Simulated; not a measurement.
All values below come from PBE-D3(BJ)/def2-SVP. All species are isolated molecules in the gas phase. One relaxed conformer stands for a flexible species; it need not be the lowest.  In the def2 sets, heavy atoms carry core potentials.

Reference species: drum (HSn)5(isopropylSn)O6(HCO2)6 (neutral, multiplicity 1).

```json
{
  "LUMO": "-2.51 eV",
  "HOMO": "-6.34 eV",
  "HOMO–LUMO gap": "3.83 eV"
}
```

After one change: the LUMO drops by 0.06 eV; the HOMO goes up by 0.66 eV; the HOMO–LUMO gap falls by 0.72 eV.

Problem. Which change was made? The new species is one of these.
A) drum (HSn)5(benzylSn)O6(HCO2)6
B) drum (HSn)5(methylSn)O6(HCO2)6
C) drum (HSn)5(n-butylSn)O6(HCO2)6
D) drum (HSn)5(allylSn)O6(HCO2)6

Solution. A, drum (HSn)5(benzylSn)O6(HCO2)6
